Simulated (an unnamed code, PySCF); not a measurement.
Protons, H atoms and electrons added to or taken from CC(=O)O. Gas-phase values, no solvent. One relaxed conformer stands for each flexible species; it need not be the lowest. Strings in code marks are SMILES.

Quantity: electronic energy of isomers of C2H3O2 (charge -1) relative to `CC(=O)[O-]`, in kJ/mol. Levels without diffuse functions put anions too high.

Level 1: frozen-core CCSD(T)/aug-cc-pVTZ // PBE-D3(BJ)/def2-TZVPD (unnamed code)
Level 2: PBE-D3(BJ)/def2-TZVPD (PySCF)
Level 3: B3LYP/6-311+G** // PBE-D3(BJ)/def2-TZVPD (PySCF)
Level 4: SVWN5/6-31G* // PBE-D3(BJ)/def2-TZVPD (PySCF)

| species | level 1 | level 2 | level 3 | level 4 |
|---|---|---|---|---|
| `[CH2-]C(=O)O` (O–C–O–H torsion 0°) (not the most acidic site) | 99.9 | 98.8 | 98.9 | 107.7 |
